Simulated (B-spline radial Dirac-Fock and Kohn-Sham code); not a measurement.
Scattering functions of V⁴⁺

System: the V⁴⁺ ion in the configuration [Ar] 3d1.

Input file task.json (cfg lists n, l and occupation; rrms is the nuclear radius in fm):

```json
{"items": [{
  "Z": 23,
  "q": 4,
  "cfg": [[1, 0, 2], [2, 0, 2], [2, 1, 6], [3, 0, 2], [3, 1, 6], [3, 2, 1]],
  "A": 51,
  "rrms": 3.6002,
  "do": ["scatter"],
  "s": [0.0, 0.07, 0.08, 0.1, 0.11, 0.14, 0.16, 0.19, 0.23, 0.28, 0.33, 0.39, 0.47, 0.55, 0.66, 0.79, 0.94, 1.12, 1.33, 1.58, 1.89, 2.25, 2.67],
  "pz": [0, 0.1, 0.13, 0.18, 0.24, 0.32, 0.43, 0.58, 0.78, 1.0, 1.4, 1.9, 2.5, 3.4, 4.5, 6.0, 8.1, 11.0, 14.0, 19.0, 26.0],
  "hv_scatter": [2000, 8047.8, 10000, 17479.3, 20000, 100000, 500000, 1000000]
}]}
```

Command: `python xray_run.py task.json out`

The computed values come from a radial atomic solver: relativistic Hartree-Fock (Dirac-Fock) wave functions, averaged over the configuration. f₀ is the Fourier transform of the spherical electron density, S the Waller-Hartree incoherent function, and s = sin θ/λ. The electron scattering factor follows from the Mott-Bethe formula f_e = 0.023934 Å⁻¹·(Z − f₀)/s².

```
s (Å⁻¹)      f₀       S  f_e (Å)
      0  19.000   0.000        –
   0.07  18.620   0.420   21.394
   0.08  18.507   0.544   16.804
    0.1  18.240   0.831   11.394
   0.11  18.087   0.992    9.718
   0.14  17.562   1.537    6.640
   0.16  17.163   1.939    5.457
   0.19  16.507   2.580    4.305
   0.23  15.555   3.468    3.368
   0.28  14.313   4.568    2.652
   0.33  13.088   5.607    2.179
   0.39  11.724   6.740    1.774
   0.47  10.184   8.048    1.389
   0.55   8.991   9.141    1.108
   0.66   7.839  10.343    0.833
   0.79   6.957  11.424    0.615
   0.94   6.238  12.399    0.454
   1.12   5.488  13.374    0.334
   1.33   4.633  14.342    0.249
   1.58   3.694  15.273    0.185
   1.89   2.773  16.118    0.136
   2.25   2.069  16.774    0.099
   2.67   1.609  17.270    0.072
```

f₀ starts at the number of electrons, 19, and has fallen to half at s ≈ 0.52 Å⁻¹. The sum of ⟨r²⟩ over the electrons is 10.72 bohr². For an ion f_e diverges as s goes to zero, because of the net charge.
